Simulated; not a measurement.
Input (LC-wPBE/def2-TZVPD):

Input:
```yaml
crystal:
  periodic: [false, false, false]
  atoms:
    - {symbol: Mo, position_ang: [-0.00521122, -0.06773388, 0.41340247]}
    - {symbol: Cl, position_ang: [2.08198766, 0.05801538, -0.48871347]}
    - {symbol: Cl, position_ang: [-2.06911287, 0.10932713, -0.53263380]}
basis:
  gaussian:
    orbitals: def2-TZVPD
hamiltonian:
  xc: {name: LC-wPBE}
magnetization: {spin_polarized: true, initial_magnetization: 4}
output: {forces: true}
```

Output:

```
Functional definition: LC-wPBE
integrals: 0.07 GiB planned
868 factors; their error is unknown
integrals: 0.10 GiB planned
288 factors; integrals over basis functions are off by at most 5.4e-5 eV
mean field: 0.64 GiB planned
mean field evaluation 1: about -26895.9829 eV, gradient 1.1e1 eV
mean field evaluation 2: about -26896.7321 eV, gradient 8.3e0 eV
mean field evaluation 4: about -26897.1162 eV, gradient 1.1e0 eV
mean field evaluation 8: about -26897.1517 eV, gradient 8.3e-2 eV
mean field evaluation 16: about -26897.1390 eV, gradient 3.3e-4 eV
mean field evaluation 32: about -26896.3310 eV, gradient 4.9e0 eV
mean field -26897.13899531 eV, -988.4516265422 hartree, gradient 3.5e-5 eV, S^2 6.017639; 3 other end points of the search recorded, 0 dependent functions left out
the calculation of the forces begins
reference -26897.13899532 eV, -988.4516265425 hartree; 26, 22 occupied and 106, 110 virtual orbitals, 868 factors
Total energy: -26897.13899532 eV, -988.4516265425 hartree
Atom 0 at    -0.005211    -0.067734     0.413402 Å, force     0.003045     0.039578    -0.241556 eV/Å
Atom 1 at     2.081988     0.058015    -0.488713 Å, force    -0.191047    -0.017446     0.118773 eV/Å
Atom 2 at    -2.069113     0.109327    -0.532634 Å, force     0.188002    -0.022132     0.122783 eV/Å
Dipole moment:    -0.007770    -0.100991     0.616380 e Å
```

The spin state was set by rule; other spins were not relaxed.
